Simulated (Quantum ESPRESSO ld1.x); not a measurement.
The numbers below are computed, except where a source is named.
All-electron atom: Cf+ in [Rn] 5f10 7s1. Code: ld1.x of Quantum ESPRESSO 7.5. Model: scalar-relativistic Kohn-Sham, Engel-Vosko exchange with Perdew-Wang LDA correlation, spin-unpolarised, spherical densities, point nucleus.

Normalised radial functions P(r) = r R(r), r in bohr:

```
   r/bohr * 5s, o 5p, + 6p (the largest magnitude, 1.48, reaches the edge; | marks zero, & curves that meet)
 0.000601                             &  *
0.0008276                             &  *
  0.00114                             &   *
  0.00157                             &   *
 0.002161                             &    *
 0.002977                             +o    *
 0.004099                             +o    *
 0.005645                             |+o   *
 0.007712                             |+ o *
  0.01062                             | +*o
  0.01463                            *| +   o
  0.02014                        *    |  +   o
  0.02774                     *       |  +    o
   0.0382                     *       | +   o
   0.0526                           * +o
  0.07244                      o   +  |      *
  0.09976                  o      +   |           *
   0.1374                        o  + |   *
   0.1892                *            |   +    o
   0.2605              *              |     +         o
   0.3588                             + o   *
   0.4941        o            +       |                          *
   0.6805  o                     +    |                        *
   0.9371              o              |      +   *
     1.28                        o    | *             +
    1.763                            o*              +
    2.428                             &       +
    3.344                             &  +
    4.604                             &+
    6.341                             &
    8.732                             &
    12.03                             &
```

5s: eigenvalue -408.89 eV, 4 radial nodes at r = 0.0136, 0.0572, 0.149, 0.336 bohr, <r> = 0.589 bohr, 90 % of the charge inside 0.830 bohr. 5p: eigenvalue -268.80 eV, 3 radial nodes at r = 0.0548, 0.157, 0.368 bohr, <r> = 0.667 bohr, 90 % of the charge inside 0.947 bohr. 6p: eigenvalue -30.728 eV, 4 radial nodes at r = 0.0547, 0.155, 0.353, 0.789 bohr, <r> = 1.65 bohr, 90 % of the charge inside 2.40 bohr.

Cost: the calculation behind this took 2.2 s of wall time on one thread (processor not recorded).
